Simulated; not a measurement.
# Molecular dynamics of ZnH$_{12}$Cl$_{2}$O$_{6}$

The input (input.yaml):

```yaml
crystal:
  lattice:
    - [6.838479, 0.0, 0.0]
    - [0.0, 6.838479, 0.0]
    - [0.0, 0.0, 6.838479]
  atoms:
    - { symbol: O, position: [-0.03127897, 0.24098702, 1.08859721] }
    - { symbol: H, position: [0.09979521, 0.23835865, 1.1457559] }
    - { symbol: H, position: [-0.03174839, 0.13057204, 0.98712221] }
    - { symbol: O, position: [0.51798148, 0.94302016, 0.7972285] }
    - { symbol: H, position: [0.5053151, 1.0854553, 0.79348548] }
    - { symbol: H, position: [0.43016627, 0.89565532, 0.68859048] }
    - { symbol: O, position: [0.93152855, 0.92933534, 0.87897522] }
    - { symbol: H, position: [0.92390032, 0.83506275, 0.99022896] }
    - { symbol: H, position: [0.79769585, 0.92450286, 0.81680904] }
    - { symbol: O, position: [0.29118251, 0.79579243, 0.51931876] }
    - { symbol: H, position: [0.33293655, 0.78623335, 0.38024412] }
    - { symbol: H, position: [0.15023127, 0.82006801, 0.51151857] }
    - { symbol: O, position: [0.37300973, 0.7304621, 0.1259716] }
    - { symbol: H, position: [0.42362542, 0.80901578, 0.01561743] }
    - { symbol: H, position: [0.42698355, 0.59873617, 0.10619775] }
    - { symbol: O, position: [0.61144742, 0.42110582, 0.70053083] }
    - { symbol: H, position: [0.5375166, 0.42326653, 0.57823318] }
    - { symbol: H, position: [0.61851642, 0.55857348, 0.7359695] }
    - { symbol: Zn, position: [0.75131834, 0.1374708, 0.26304933] }
    - { symbol: Cl, position: [0.46837462, 0.27874994, 0.28016484] }
    - { symbol: Cl, position: [0.82952565, 0.84406036, 0.3575628] }
basis:
  ecutwfc: 420.0
kpoints:
  mp_grid: { grid: [1, 1, 1] }
hamiltonian:
  xc: pbe
  dispersion: d3bj
scf:
  occupations: { method: fermi_dirac, width: 0.02 }
  lower_state_search: "off"
md:
  timestep: 0.5
  n_steps: 300
  ensemble: nvt_langevin
  temperature: 400.0
  initial_velocities: maxwell_boltzmann
  seed: 373205
  friction: 0.02
```

Command:

```bash
$ dft run input.yaml --threads 1 --pin off --max-ram 3072MiB --backend cpu --events-out ev --progress --plain --runs-dir out
```

It starts from a partly relaxed structure (largest force component 0.82 eV/Å).

Output, in part (step lines):

```
md step     0: t =     0.00 fs  T =   381.0 K  F+E_penalty+E_count = -9079.29995223 eV  E_kin = 1.034080 eV  (9 SCF iters)
md step     1: t =     0.50 fs  T =   376.2 K  F+E_penalty+E_count = -9079.28394540 eV  E_kin = 1.021256 eV  (8 SCF iters)
md step     2: t =     1.00 fs  T =   337.6 K  F+E_penalty+E_count = -9079.23708810 eV  E_kin = 0.916367 eV  (8 SCF iters)
md step     3: t =     1.50 fs  T =   342.3 K  F+E_penalty+E_count = -9079.17113819 eV  E_kin = 0.929255 eV  (8 SCF iters)
md step     4: t =     2.00 fs  T =   305.5 K  F+E_penalty+E_count = -9079.09808461 eV  E_kin = 0.829244 eV  (8 SCF iters)
md step     5: t =     2.50 fs  T =   281.2 K  F+E_penalty+E_count = -9079.03508609 eV  E_kin = 0.763318 eV  (6 SCF iters)
md step     6: t =     3.00 fs  T =   277.4 K  F+E_penalty+E_count = -9078.99872517 eV  E_kin = 0.752903 eV  (7 SCF iters)
md step     7: t =     3.50 fs  T =   266.6 K  F+E_penalty+E_count = -9078.99541650 eV  E_kin = 0.723761 eV  (6 SCF iters)
[... lines left out ...]
md step   300: t =   150.00 fs  T =   395.4 K  F+E_penalty+E_count = -9078.72161415 eV  E_kin = 1.073364 eV  (8 SCF iters)
```

The steps, from the saved trajectory:

```json
{"time (fs)": "0.0", "T (K)": "381", "potential energy less start (eV)": "0.000"}
{"time (fs)": "5.0", "T (K)": "260", "potential energy less start (eV)": "0.220"}
{"time (fs)": "10.0", "T (K)": "237", "potential energy less start (eV)": "0.312"}
{"time (fs)": "15.0", "T (K)": "192", "potential energy less start (eV)": "0.628"}
{"time (fs)": "20.0", "T (K)": "159", "potential energy less start (eV)": "0.688"}
{"time (fs)": "25.0", "T (K)": "219", "potential energy less start (eV)": "0.621"}
{"time (fs)": "30.0", "T (K)": "332", "potential energy less start (eV)": "0.445"}
{"time (fs)": "35.0", "T (K)": "329", "potential energy less start (eV)": "0.514"}
{"time (fs)": "40.0", "T (K)": "312", "potential energy less start (eV)": "0.623"}
{"time (fs)": "45.0", "T (K)": "470", "potential energy less start (eV)": "0.620"}
{"time (fs)": "50.0", "T (K)": "406", "potential energy less start (eV)": "0.653"}
{"time (fs)": "55.0", "T (K)": "402", "potential energy less start (eV)": "0.676"}
{"time (fs)": "60.0", "T (K)": "446", "potential energy less start (eV)": "0.706"}
{"time (fs)": "65.0", "T (K)": "460", "potential energy less start (eV)": "0.739"}
{"time (fs)": "70.0", "T (K)": "374", "potential energy less start (eV)": "0.729"}
{"time (fs)": "75.0", "T (K)": "341", "potential energy less start (eV)": "0.724"}
{"time (fs)": "80.0", "T (K)": "397", "potential energy less start (eV)": "0.693"}
{"time (fs)": "85.0", "T (K)": "399", "potential energy less start (eV)": "0.685"}
{"time (fs)": "90.0", "T (K)": "426", "potential energy less start (eV)": "0.665"}
{"time (fs)": "95.0", "T (K)": "348", "potential energy less start (eV)": "0.750"}
{"time (fs)": "100.0", "T (K)": "402", "potential energy less start (eV)": "0.700"}
{"time (fs)": "105.0", "T (K)": "416", "potential energy less start (eV)": "0.510"}
{"time (fs)": "110.0", "T (K)": "412", "potential energy less start (eV)": "0.559"}
{"time (fs)": "115.0", "T (K)": "393", "potential energy less start (eV)": "0.749"}
{"time (fs)": "120.0", "T (K)": "408", "potential energy less start (eV)": "0.678"}
{"time (fs)": "125.0", "T (K)": "394", "potential energy less start (eV)": "0.790"}
{"time (fs)": "130.0", "T (K)": "377", "potential energy less start (eV)": "0.820"}
{"time (fs)": "135.0", "T (K)": "389", "potential energy less start (eV)": "0.665"}
{"time (fs)": "140.0", "T (K)": "396", "potential energy less start (eV)": "0.608"}
{"time (fs)": "145.0", "T (K)": "419", "potential energy less start (eV)": "0.564"}
{"time (fs)": "150.0", "T (K)": "395", "potential energy less start (eV)": "0.578"}
```

All steps were run. A run of 0.15 ps of so small a system gives no equilibrium averages. Limits of this set-up: coarse k mesh.

Mean squared displacements from the first frame to the last, about the centre of mass: O 0.23 Å², H 0.71 Å², Zn 0.08 Å², Cl 0.08 Å².

Last frame:

```xyz
21
Lattice="6.8385 0.0000 0.0000 0.0000 6.8385 0.0000 0.0000 0.0000 6.8385" Properties=species:S:1:pos:R:3
O -0.515 1.756 7.514
H 0.270 2.095 7.925
H -0.313 1.235 6.692
O 3.906 6.473 5.563
H 3.788 7.455 5.496
H 3.401 6.311 4.712
O 6.598 6.787 5.494
H 7.099 6.006 5.812
H 5.697 6.440 5.246
O 2.207 5.845 3.584
H 2.539 5.373 2.834
H 1.297 6.000 3.355
O 2.598 5.019 0.748
H 2.955 5.506 0.013
H 3.136 4.178 0.845
O 3.773 2.790 4.992
H 3.557 3.688 5.201
H 3.768 2.617 4.006
Zn 4.971 0.641 1.915
Cl 3.288 1.862 2.115
Cl 5.618 5.386 2.343
```

Time of the run: 6.4 min on 1 thread of Arm Neoverse V2 (shared host), peak memory 0.46 GiB.
